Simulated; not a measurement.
Neutral moscovium, 115 electrons, occupied as [Rn] 5f14 6d10 7s1.5 7p3 6f0.5 (fractional occupations, a model configuration). Method: Dirac Kohn-Sham, PBE, spin-unpolarised, spherical densities, point nucleus; open shells fill j = l - 1/2 first; computed with a radial shooting solver on a logarithmic mesh with Libxc functionals.

Radial electron density D(r) = 4 pi r^2 rho(r):

r (bohr)  D(r) (e/bohr)
0.001141          106.7
0.001382          124.1
0.001675          142.7
0.002029          161.7
0.002458          180.1
0.002979          196.6
0.003609          209.5
0.004373          217.1
0.005299          218.2
0.006421          212.6
0.00778           201.6
0.009427          188.7
0.01142           179.1
0.01384           178.2
0.01677           189.0
0.02032           208.7
0.02462           227.8
0.02983           234.3
0.03614           222.8
0.0438            203.0
0.05307           195.5
0.0643            212.0
0.07791           236.0
0.0944            234.4
0.1144            200.2
0.1386            170.5
0.1679            176.3
0.2035            189.3
0.2465            163.4
0.2987            111.2
0.362             81.47
0.4386            80.52
0.5314            76.90
0.6439            59.44
0.7802            40.85
0.9453            28.68
1.145             20.82
1.388             14.63
1.682             9.582
2.038             5.778
2.469             3.181
2.992             1.598
3.625            0.7351
4.392            0.3077
5.322            0.1132
6.448           0.03424
7.813          0.007939
9.467          0.001745
11.47          0.001558
13.9           0.004129
16.84           0.01076
20.41           0.02032
24.72           0.02912
29.96           0.02653
36.3           0.009432
43.98          0.001649
53.29         0.0001301

D(r) has 6 maxima, at r = 0.00497, 0.0291, 0.0851, 0.202, 0.464, 26.8 bohr, and minima at 0.0128, 0.0514, 0.147, 0.395, 10.5 bohr, inside which lie 2.30, 10.46, 30.19, 63.81, 114.50 electrons.

Cost: the calculation behind this took 0.82 s of wall time on one thread (processor not recorded).
